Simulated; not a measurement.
Ds, 110 electrons, occupied as [Rn] 5f14 6d9 7s1 (a chosen configuration; the ground configuration is not known). Method: Dirac Kohn-Sham, PBE, spin-unpolarised, spherical densities, point nucleus; open shells are shared between the two j in proportion to 2j + 1; computed with a radial shooting solver on a logarithmic mesh with Libxc functionals.

Radial electron density D(r) = 4 pi r^2 rho(r):

r (bohr),D(r) (e/bohr)
0.0004582,30.97
0.0006361,43.96
0.0008759,60.97
0.001216,83.46
0.001675,110.2
0.002325,140.8
0.003201,169.6
0.004444,191.1
0.006169,196.7
0.008496,185.0
0.01179,167.3
0.01624,168.5
0.02255,198.6
0.03105,222.1
0.0431,201.0
0.05983,185.2
0.0824,220.1
0.1144,200.3
0.1575,154.4
0.2187,175.0
0.3011,117.6
0.418,69.90
0.5803,67.07
0.7991,40.43
1.109,21.36
1.528,11.21
2.121,5.044
2.921,1.838
4.054,0.4219
5.628,0.05249
7.751,0.003054

D(r) has 5 maxima, at r = 0.00579, 0.0315, 0.0914, 0.217, 0.502 bohr, and minima at 0.0137, 0.0557, 0.158, 0.428 bohr, inside which lie 2.22, 10.57, 30.24, 63.51 electrons.

Run time: the calculation behind this needed 0.33 s of wall time on one thread (processor not recorded).
